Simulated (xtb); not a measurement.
The aim was a calculation of ClRb, charge +1, doublet, at a GFN2-xTB geometry (such geometries of metal compounds can be far from the true shape) (a state made from the parent by changing its charge; the spin is typed, not shown lowest) with GFN2-xTB with ALPB(water) (xtb).

The xtb input:
```
$ xtb mol.xyz --gfn 2 --chrg 2 --uhf 1 --alpb water --json

# file mol.xyz
2

Rb    -0.00000000    -0.00000000    -1.02590000
Cl     0.00000000     0.00000000     2.23284117
```

It wrote (shortened):

```
   ID    Z sym.   atoms
    1   37 Rb     1
    2   17 Cl     2

           -------------------------------------------------
          |                Calculation Setup                |
           -------------------------------------------------

           -------------------------------------------------
          |                 G F N 2 - x T B                 |
           -------------------------------------------------

      * Solvation model:               ALPB
        Solvent                        water
        Parameter file                 internal GFN2-xTB/ALPB
        Dielectric constant                8.0200E+01
        Reference state                gsolv [1 M gas/solution]
        Free energy shift                  1.0808E-03 Eh       6.7819E-01 kcal/mol
        Temperature                        2.9815E+02 K
        Density                            1.0000E+00 kg/L
        Solvent mass                       1.8000E+01 g/mol
        Interaction kernel             P16
        Born radius scaling (c1)           1.4744E+00
        Born radii integrator          GBOBC
        Born offset                        0.0000E+00 a0       0.0000E+00 AA
        H-bond correction              true
        Ion screening                  false
        Surface tension                    1.0000E-05 Eh       1.5569E+01 dyn/cm
        Grid points                               230 per atom

          ...................................................
          :                      SETUP                      :
          :.................................................:
          :  # basis functions                  14          :
          :  # atomic orbitals                  13          :
          :  # shells                            5          :
          :  # electrons                         6          :
          :  max. iterations                   250          :
          :  Hamiltonian                  GFN2-xTB          :
          :  restarted?                      false          :
          :  GBSA solvation                   true          :
          :  PC potential                    false          :
          :  electronic temp.          300.0000000     K    :
          :  accuracy                    1.0000000          :
          :  -> integral cutoff          0.2500000E+02      :
          :  -> integral neglect         0.1000000E-07      :
          :  -> SCF convergence          0.1000000E-05 Eh   :
[...]
         :: total energy              -3.814151888678 Eh    ::
[...]
         5                         -0.4505124             -12.2591
         6                         -0.1907941              -5.1918
         7                         -0.1907941              -5.1918
         8                         -0.1729021              -4.7049
         9                         -0.1728992              -4.7048
        10                         -0.1728992              -4.7048
        11                         -0.1726561              -4.6982
        12                         -0.1726561              -4.6982
        13                         -0.0898013              -2.4436
      -------------------------------------------------------------
                  HL-Gap            0.0000000 Eh            0.0000 eV
             Fermi-level           -0.7043034 Eh          -19.1651 eV

     #   Z          covCN         q      C6AA      α(0)
     1  37 Rb       0.639     0.896   483.837    80.360
     2  17 Cl       0.639     1.104    71.316    12.913

 Mol. C6AA /au·bohr⁶  :        856.316278
 Mol. C8AA /au·bohr⁸  :     167678.433966
 Mol. α(0) /au        :         93.272700

Wiberg/Mayer (AO) data.
largest (>0.10) Wiberg bond orders for each atom

 ---------------------------------------------------------------------------
     #   Z sym  total        # sym  WBO       # sym  WBO       # sym  WBO
 ---------------------------------------------------------------------------
     1  37 Rb   0.185 --     2 Cl   0.185
     2  17 Cl   0.185 --     1 Rb   0.185
 ---------------------------------------------------------------------------

molecular dipole:
                 x           y           z       tot (Debye)
 q only:        0.000       0.000       2.923
   full:       -0.000       0.000       2.542       6.461
molecular quadrupole (traceless):
                xx          xy          yy          xz          yz          zz
 q only:      -11.513       0.000     -11.513       0.000       0.000      23.027
  q+dip:      -12.669       0.000     -12.669       0.000       0.000      25.338
   full:      -11.299      -0.000     -11.299       0.000       0.000      22.597

           -------------------------------------------------
          | TOTAL ENERGY               -3.814151888678 Eh   |
          | GRADIENT NORM               0.003070550194 Eh/α |
          | HOMO-LUMO GAP               0.000000000011 eV   |
           -------------------------------------------------

normal termination of xtb
```

Find the mistake and give the fix.

The charge was typed as 2. The run ends without an error, but with the wrong result: -3.81415 Eh against -4.40209 Eh for the correct input (368.9 kcal/mol). Signs: gap 0.00 eV in place of 2.91 eV; gradient norm 0.003 Eh/bohr in place of 0.002 Eh/bohr. Mend: --chrg 1.
```diff
-$ xtb mol.xyz --gfn 2 --chrg 2 --uhf 1 --alpb water --json
+$ xtb mol.xyz --gfn 2 --chrg 1 --uhf 1 --alpb water --json
```
